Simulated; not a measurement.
Reactions of CH7AsOSi (`OC[SiH2][AsH2]`).

Gas-phase electronic energies from the program, PBE0-D4/def2-TZVP geometries. CCSD(T)/CBS is the MP2 limit (def2-TZVPP, def2-QZVPP) plus CCSD(T) − MP2 in def2-TZVPP, frozen cores. This one scheme is used for every species. Elements past krypton have def2 core potentials. For As, Br, Ga, In, Se, Te outer-core shells are correlated without core-valence functions, which leaves a few kJ/mol of doubt a bond. Scalar relativity is left out up to krypton. Each species was taken in one conformer, which may not be the lowest.

| reaction | CCSD(T)/CBS(def2) (kJ/mol) |
| --- | --- |
| `OC[SiH2][AsH2]` + `BC=C` → `[SiH3][AsH2]` + `B/C=C/CO` | 3 |
| `OC[SiH2][AsH2]` + `O=CO` → `O=CO[SiH2]CO` + `[AsH3]` | -53 |
| `OC[SiH2][AsH2]` + `FB[SeH]` → `OC[SiH2][SeH]` + `FB[AsH2]` | ? |
| `OC[SiH2][AsH2]` + H₂Te → `OC[SiH2][TeH]` + `[AsH3]` | -28 |
| `OC[SiH2][AsH2]` + `N#CO` → `N#COCO` + `[SiH3][AsH2]` | 28 |
| `OC[SiH2][AsH2]` + `B[NH][GaH2]` → `BN[SiH2]CO` + `[GaH2][AsH2]` | -27 |
| `OC[SiH2][AsH2]` + `CC` → `CCCO` + `[SiH3][AsH2]` | ? |
| `OC[SiH2][AsH2]` + `[Br][InH2]` → `[AsH2][InH2]` + `OC[SiH2]Br` | 6 |

Problem. Fill in the missing values. (Estimate.)

Solution. The calculation gave: `OC[SiH2][AsH2]` + `FB[SeH]` → `OC[SiH2][SeH]` + `FB[AsH2]`: +30.3 kJ/mol; `OC[SiH2][AsH2]` + `CC` → `CCCO` + `[SiH3][AsH2]`: +12.7 kJ/mol.

Largest T1 diagnostic: 0.016, for `O=CO`.

Wall-clock times of runs on species here (3 to 13 atoms): PBE0-D4/def2-TZVPP single point (22 runs), 0.25 to 3.5 s each on 2 to 4 threads; CCSD(T)/def2-QZVPP single point (6 runs), 3 s to 8 min each on 2 to 4 threads, plus one NVIDIA H100 GPU for one of the runs. They ran on various AMD EPYC, Arm Neoverse and Intel Xeon processors (where recorded). Some hosts and some GPUs were shared, and the program was a development build.
